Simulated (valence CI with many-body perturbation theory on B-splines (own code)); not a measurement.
# Sg³⁵⁺ in brief

Calculated by relativistic CI+MBPT: three valence electrons over a frozen Dirac-Fock core [Xe] 4f14, a basis of 9 s, 9 p, 10 d, 8 f, 5 g, 3 h, 1 i functions for each j, with the one-electron correlation potential Σ1 (screened to all orders), the two-electron term Σ2, the three-electron term Σ3, Breit, model QED; selected single and double excitations, second order for the rest (own B-spline code, finite nucleus).

The last digits are not significant, and no measured levels were compared; by estimate large intervals hold to a few tenths of a per cent, small ones and those within an open d or f shell to about a per cent. Only levels of the ground parity were solved; by the run's estimate the other parity begins above the list, which can be wrong where configurations are misplaced.

Levels are named by their leading jj configuration (3d3/2^4 stands for four electrons in 3d with j = 3/2), which in mixed levels can hold well under half, so a name can repeat and another be missing.

Rates and lifetimes use the calculated energies. Strong lines usually hold to 10 to 20 %, long lifetimes can be off by a factor of two.

Question: What is the ground level?

Answer: (5d3/2^3) J=3/2, composition 41 % 5d³ ⁴F + 41 % 5d³ ²D + 12 % 5d³ ²P, g = 0.746.

Question: What is the ionisation energy?

Answer: 1182.9 eV; NIST lists 1181 ± 5 eV (theoretical).

Question: How well does LS coupling describe the low levels?

Answer: Among the lowest 19 levels the leading LS term, summed over configurations, holds 57 % on average. For single configurations the figures are 57 % in LS and 99 % in jj coupling. Terms mix most in the J = 3/2 level at 222370 cm⁻¹, where the leading one holds 38 %.

Question: Name the longest-lived excited levels whose lifetime is computed, and their main decay.

Answer: (5d3/2^2 5d5/2) J=9/2 at 235320 cm⁻¹ lives 9410 s, mostly by E2 to (5d3/2^2 5d5/2) J=5/2.

The run behind this needed 79 s of wall time on one thread of Arm Neoverse V1. The host was shared with other jobs.
